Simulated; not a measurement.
Reaction (ligand exchange at the Sb–C bond): `N[CH]([SiH3])[SbH2]` + `N[SiH](O)F` → `N[SiH](F)[O][SbH2]` + `NC[SiH3]`

Program: an electronic-structure code. Geometries: PBE0-D4/def2-TZVP. ΔE: electronic, gas phase. CCSD(T)/CBS adds triple-zeta CCSD(T) − MP2 to the extrapolated MP2 energy (def2 sets, frozen cores). This one scheme is used for every species. Functionals use def2-TZVPP. Elements past krypton have def2 core potentials. For Sb outer-core shells are correlated without core-valence functions, which leaves a few kJ/mol of doubt a bond. One conformer a species, not always the lowest.

`N[CH]([SiH3])[SbH2]`:

Z-matrix (Å, degrees):
```
C
Si 1 1.885
Sb 1 2.180 2 110.5
N 1 1.461 2 114.1 3 -126.0
H 1 1.097 2 109.0 3 112.0
H 2 1.491 1 109.1 3 179.3
H 2 1.489 1 109.2 3 61.5
H 2 1.490 1 112.6 3 -59.7
H 3 1.713 1 92.1 2 -74.4
H 3 1.708 1 92.9 2 -165.7
H 4 1.013 1 111.0 2 68.5
H 4 1.015 1 111.1 2 -50.9
```

`N[SiH](O)F`:

Cartesian coordinates in Å:
```
N -0.423 -0.922 -0.614
Si -0.045 0.291 0.514
O 1.337 1.048 0.103
F -1.309 1.264 0.486
H -1.379 -1.203 -0.763
H 0.223 -1.664 -0.827
H 0.156 -0.108 1.919
H 1.441 1.294 -0.818
```

`N[SiH](F)[O][SbH2]`:

Z-matrix (Å, degrees):
```
Si
F 1 1.597
O 1 1.615 2 112.4
N 1 1.707 2 104.0 3 118.4
Sb 1 3.205 2 102.8 3 30.1
H 1 1.476 2 106.5 3 -117.0
H 4 1.007 1 120.1 2 31.4
H 4 1.007 1 120.8 2 178.1
H 5 1.714 1 115.9 2 -115.2
H 5 1.718 1 93.5 2 152.7
```

`NC[SiH3]`:

```xyz
10

N    -0.094   -0.143    1.504
C    -0.626    0.266    0.209
Si    0.679    0.035   -1.129
H     0.139   -1.128    1.504
H    -0.770    0.003    2.243
H    -0.861    1.335    0.247
H    -1.555   -0.243   -0.094
H     1.157   -1.376   -1.115
H     1.841    0.931   -0.902
H     0.092    0.320   -2.468
```

```
             level  ΔE (kcal/mol)
            PBE-D4           -7.2
               PBE           -7.8
            r2SCAN           -8.9
SCS-MP2/def2-TZVPP           -8.3
   CCSD/def2-TZVPP           -8.2
CCSD(T)/def2-TZVPP           -7.3
SCS-MP2/def2-QZVPP           -8.7
      HF/CBS(def2)          -14.8
```

Question: What does CCSD(T)/CBS give? (Best estimate.)

Answer: Computed: -7.7 kcal/mol. The listed levels differ from it by 0.5, -0.1, -1.2, -0.6, -0.5, 0.4, -1.0, -7.1 kcal/mol.

Largest T1 diagnostic among the species: 0.013.

The D4 term adds +1.1 kcal/mol with B3LYP and +0.5 kcal/mol with PBE0; it sums over pairs of atoms, weighted by their polarisabilities, and B3LYP, whose exchange is more repulsive, gets the larger term. In def2-TZVPP, CCSD(T) changes the Hartree–Fock value by +6.6 kcal/mol (the triples alone add +0.9 kcal/mol) and MP2 changes it by +8.1 kcal/mol.

B3LYP here is the variant with VWN-RPA as its local correlation; programs differ in this.

CCSD(T)/CBS has its own doubt, a few kJ/mol and more with outer-core shells, so smaller differences from it don't rank the levels.

Wall times of runs on species here (8 to 12 atoms): PBE0-D4/def2-TZVPP single point (4 runs), 1.9 to 3.9 s each on 2 to 4 threads; PBE-D4/def2-TZVPP single point (4 runs), 2 to 3.1 s each on 2 to 4 threads; CCSD(T)/def2-QZVPP single point, 13 s on one NVIDIA H100 GPU, with 2 threads; PBE0-D4/def2-TZVP relaxation (4 runs), 18 to 73 s each on 2 to 4 threads; PBE0-D4/def2-TZVP vibrational analysis (3 runs), 80 s to 3.2 min each on 2 to 4 threads; CCSD(T)/def2-TZVPP single point (4 runs), 3.2 s to 5.7 min each on 2 to 4 threads, plus one NVIDIA H100 GPU for one of the runs. They ran on various AMD EPYC and Arm Neoverse processors. The hosts and some GPUs were shared, so the times are rough. The program was a development build.
